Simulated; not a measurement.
The numbers below are computed, except where a source is named.
Species: Rf II. Configuration: [Rn] 5f14 6d1 7s1 7p1 (not the ground configuration). Level of theory: Dirac Kohn-Sham, PBE, spin-unpolarised, spherical densities, point nucleus; open shells are shared between the two j in proportion to 2j + 1 (a radial shooting solver on a logarithmic mesh with Libxc functionals). Some entries of the table are withheld. Estimate them.

orbital,occ.,eigenvalue (hartree),<r^2> (bohr^2),<r> (bohr)
1s1/2,2,-5798.868,0.0001798,0.01119
2s1/2,2,-1137.906,0.002595,0.04609
2p1/2,2,-1100.293,0.001733,0.03659
2p3/2,4,-835.3114,0.002888,0.04864
3s1/2,2,-298.2313,0.01696,0.1211
3p1/2,2,(1),0.01505,0.1129
3p3/2,4,(2),0.02106,0.1344
3d3/2,4,-193.4953,0.01555,0.1151
3d5/2,6,-181.8324,0.01710,0.1211
4s1/2,2,-81.52323,0.07693,0.2607
4p1/2,2,-73.71107,(3),0.2574
4p3/2,4,-56.30899,(4),0.2977
4d3/2,4,-44.49330,0.09712,0.2904
4d5/2,6,-41.49294,0.1045,0.3016
4f5/2,6,-25.92797,0.09259,0.2827
4f7/2,8,-25.07550,0.09595,0.2880
5s1/2,2,-19.58331,0.3084,0.5249
5p1/2,2,-16.30163,0.3266,0.5389
5p3/2,4,-11.64052,0.4351,0.6224
5d3/2,4,-6.96833,0.5148,0.6733
5d5/2,6,-6.29016,0.5579,0.7009
6s1/2,2,-3.20612,1.454,1.141
6p1/2,2,-2.19095,1.777,1.257
6p3/2,4,-1.43197,2.624,1.526
5f5/2,6,-1.06275,1.033,0.9272
5f7/2,8,-0.95302,1.104,0.9566
7s1/2,1,-0.49903,10.000,2.987
6d3/2,0.4,-0.42046,6.181,2.297
6d5/2,0.6,-0.37726,7.101,2.461
7p1/2,0.333333,-0.31870,15.03,3.654
7p3/2,0.666667,-0.24802,21.36,4.362

Answer. 
(1) 3p1/2 eigenvalue (hartree): -281.3723
(2) 3p3/2 eigenvalue (hartree): -218.3712
(3) 4p1/2 <r^2> (bohr^2): 0.07566
(4) 4p3/2 <r^2> (bohr^2): 0.1007

Run time: the run behind this took 0.28 s on one thread (processor not recorded).
